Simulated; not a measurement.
All-electron atom: Th26+ in [Kr] 4d10 4f14 5s2 5p2. Calculated with a radial shooting solver on a logarithmic mesh with Libxc functionals: Dirac Kohn-Sham, LB94 model potential, spin-unpolarised, spherical densities, finite nucleus; open shells fill j = l - 1/2 first; Fermi nuclear charge, rms radius 5.7848 fm.

Spin-orbit splittings of the eigenvalues, e(l+1/2) - e(l-1/2), with zeta = 2 splitting/(2l+1) and mean radii in bohr:

| shell | occ. | splitting (eV) | zeta (eV) | <r> j=l-1/2 | <r> j=l+1/2 |
|---|---|---|---|---|---|
| 2p | 6 | 3460 | 2307 | 0.04733 | 0.05729 |
| 3p | 6 | ? | ? | 0.1426 | 0.1604 |
| 3d | 10 | 163.5 | 65.39 | 0.1384 | 0.1437 |
| 4p | 6 | 206.4 | 137.6 | 0.3280 | 0.3632 |
| 4d | 10 | 38.74 | 15.50 | 0.3594 | 0.3698 |
| 4f | 14 | 10.24 | 2.925 | 0.3561 | 0.3610 |
| 5p | 2 | 62.04 | 41.36 | 0.6624 | 0.7157 |

Estimate the 3p splitting.

Answer. 793.6 eV (zeta = 529.1 eV).

Run time: the run behind this took 0.14 s of wall time on one thread (processor not recorded).
